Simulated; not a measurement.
Results of a calculation; reference values are marked as such.
Species: Er3+. Configuration: [Kr] 4d10 4f11 5s2 5p5.75 5f0.25 (fractional occupations, a model configuration). Level of theory: Dirac Kohn-Sham, exchange-only B88, spin-unpolarised, spherical densities, finite nucleus; open shells fill j = l - 1/2 first; Fermi nuclear charge, rms radius 5.2516 fm (a radial shooting solver on a logarithmic mesh with Libxc functionals).

Normalised radial functions P(r) = r R(r) (large component), r in bohr:

r,4f5/2,5f5/2
0.0008696,0.0000,0.0000
0.001188,0.0000,0.0000
0.001636,0.0000,0.0000
0.002235,0.0000,0.0000
0.003078,0.0000,0.0000
0.004239,0.0000,0.0000
0.005791,0.0000,0.0000
0.007975,0.0000,0.0000
0.01089,0.0001,0.0000
0.015,0.0002,0.0000
0.0205,0.0007,0.0001
0.02823,0.0021,0.0003
0.03856,0.0061,0.0008
0.0531,0.0172,0.0022
0.07313,0.0455,0.0057
0.09991,0.1083,0.0136
0.1376,0.2376,0.0297
0.188,0.4507,0.0562
0.2589,0.7445,0.0922
0.3536,1.0200,0.1244
0.487,1.1562,0.1353
0.6653,1.0729,0.1116
0.9162,0.8266,0.0530
1.262,0.5355,-0.0357
1.724,0.2931,-0.1517
2.374,0.1253,-0.2982
3.243,0.0400,-0.4370
4.466,0.0078,-0.4929
6.101,0.0008,-0.3851
8.402,0.0000,-0.1750
11.48,0.0000,-0.0395
15.81,0.0000,-0.0031

4f5/2: eigenvalue -36.828 eV, 0 radial nodes, <r> = 0.759 bohr, 90 % of the charge inside 1.30 bohr. 5f5/2: eigenvalue -9.814 eV, 1 radial node at r = 1.12 bohr, <r> = 4.84 bohr, 90 % of the charge inside 7.13 bohr.

The calculation behind this took 0.14 s (wall time) on one thread (processor not recorded).
